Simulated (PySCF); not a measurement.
A GIAO shielding run with PySCF (density fitting, non-relativistic, gas phase) on SMILES CCO[BH2-][NH3+], C₂H₁₀BNO:

```
$ OMP_NUM_THREADS=1 python probes_run.py task.json out

{"job": {"kind": "nmr", "xc": "PBE", "basis": "pcSseg-1", "pop": false}, "charge": 0, "multiplicity": 1}
C     -2.395107    -0.060829    -0.193105
C     -0.955394     0.063316     0.255565
O     -0.116892    -0.564852    -0.660130
B      1.244950    -0.793190    -0.314830
N      2.067655     0.623113    -0.714383
H     -3.077879     0.440541     0.509977
H     -2.679171    -1.121865    -0.262380
H     -2.527666     0.387240    -1.189753
H     -0.830408    -0.374855     1.266468
H     -0.707314     1.146015     0.365120
H      1.783069    -1.621051    -1.043953
H      1.484537    -0.932786     0.887579
H      3.072443     0.520167    -0.570034
H      1.897892     0.829707    -1.699675
H      1.743781     1.420750    -0.166021
```

Hardware: 1 thread of an Arm Neoverse V1, shared host.

Q: How large is the calculation?

A: 42 electrons, 135 basis functions and 691 auxiliary functions.

Q: How long does it take, and how much memory does it need?

A: 17 s of wall time, with 15 SCF cycles; peak memory 0.74 GiB. Times on a shared host scatter by some tens of per cent.

Q: And these other runs on the same molecule and hardware: GIAO shielding at B3LYP/pcSseg-1; GIAO shielding at B97-D/pcSseg-1; GIAO shielding at BLYP/pcSseg-1; GIAO shielding at BP86/pcSseg-1; GIAO shielding at HF/pcSseg-1; GIAO shielding at KT2/pcSseg-1?

A: B3LYP/pcSseg-1: 135 functions, 11 s; B97-D/pcSseg-1: 135 functions, 16 s; BLYP/pcSseg-1: 135 functions, 17 s; BP86/pcSseg-1: 135 functions, 17 s; HF/pcSseg-1: 135 functions, 4.8 s; KT2/pcSseg-1: 135 functions, 17 s.
